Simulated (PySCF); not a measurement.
## Two-component Hartree-Fock for Fr⁸⁵⁺ (francium, charge +85)

Start: 1s2. Calculated with PySCF 2.14 in an uncontracted even-tempered set (14 s from 340 bohr⁻², ratio 2.4; 12 p from 440 bohr⁻², ratio 2.4; 3 d from 1400 bohr⁻², ratio 2.6; 3 f from 2000 bohr⁻², ratio 2.6): generalised Hartree-Fock with the X2C-1e Hamiltonian and a Gaussian nucleus; one run each with spin-orbit coupling (SO) switched off, then screened by Boettger's factors.

| spinor shell | electrons | ε, spin-free (eV) | ε, screened SO (eV) | weight of nominal j (screened SO) | rms radius, screened SO (bohr) |
| --- | --- | --- | --- | --- | --- |
| 1s1/2 | 2 | -114162.5 | -114162.5 | 1.000 | 0.0165 |

| quantity | spin-free | screened SO |
| --- | --- | --- |
| E (hartree) | -8461.03704 | -8461.03704 |
| M_J | 0 | 0 |
| ⟨J²⟩ | 0.000 | 0.000 |
| ⟨L²⟩ | 0.000 | 0.000 |
| ⟨S²⟩ | 0.000 | 0.000 |

Breit and QED terms are absent; they matter most for the inner s and p1/2 levels.

Densities and radii are taken from the X2C orbitals without a picture-change correction, which distorts them close to the nucleus.

Without spin-orbit coupling the j labels of p, d and f shells carry no meaning; the spin-free column gives the mean over the occupied spinors of each nl shell.
